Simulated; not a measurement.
All-electron atom: the cobalt ion Co4+ in [Ar] 3d5 (the NIST ground configuration). Method: Dirac Kohn-Sham, BP86, spin-unpolarised, spherical densities, finite nucleus; open shells fill j = l - 1/2 first; Fermi nuclear charge, rms radius 3.7875 fm; computed with a radial shooting solver on a logarithmic mesh with Libxc functionals.

Unscreened Slater integrals over Kohn-Sham orbitals (eV). Large and small components are both included. Empty in this configuration: 4s1/2.

F0(3d5/2,3d5/2): 28.412
F2(3d5/2,3d5/2): 13.486
F4(3d5/2,3d5/2): 8.4587
F0(3d5/2,3d3/2): 28.462
F2(3d5/2,3d3/2): 13.506
G2(3d5/2,3d3/2): 13.494
G4(3d5/2,3d3/2): 8.4637
F0(3d5/2,3p3/2): 29.506
F2(3d5/2,3p3/2): 14.182
G1(3d5/2,3p3/2): 17.437
G3(3d5/2,3p3/2): 10.697
F0(3d5/2,3p1/2): 29.660
G3(3d5/2,3p1/2): 10.756
F0(3d5/2,4s1/2): 15.175
G2(3d5/2,4s1/2): 1.7716
F0(3d3/2,3d3/2): 28.512
F2(3d3/2,3d3/2): 13.527
F0(3d3/2,3p3/2): 29.559
F2(3d3/2,3p3/2): 14.202
G1(3d3/2,3p3/2): 17.449
G3(3d3/2,3p3/2): 10.705
F0(3d3/2,3p1/2): 29.714
G1(3d3/2,3p1/2): 17.583
F0(3d3/2,4s1/2): 15.183
G2(3d3/2,4s1/2): 1.7610
F0(3p3/2,3p3/2): 30.916
F2(3p3/2,3p3/2): 15.526
F0(3p3/2,3p1/2): 31.083
G2(3p3/2,3p1/2): 15.593
F0(3p3/2,4s1/2): 15.378
G1(3p3/2,4s1/2): 1.2550
F0(3p1/2,3p1/2): 31.252
F0(3p1/2,4s1/2): 15.399
G1(3p1/2,4s1/2): 1.2459
F0(4s1/2,4s1/2): 12.168

Timing: the calculation behind this needed 0.13 s of wall time on one thread (processor not recorded).
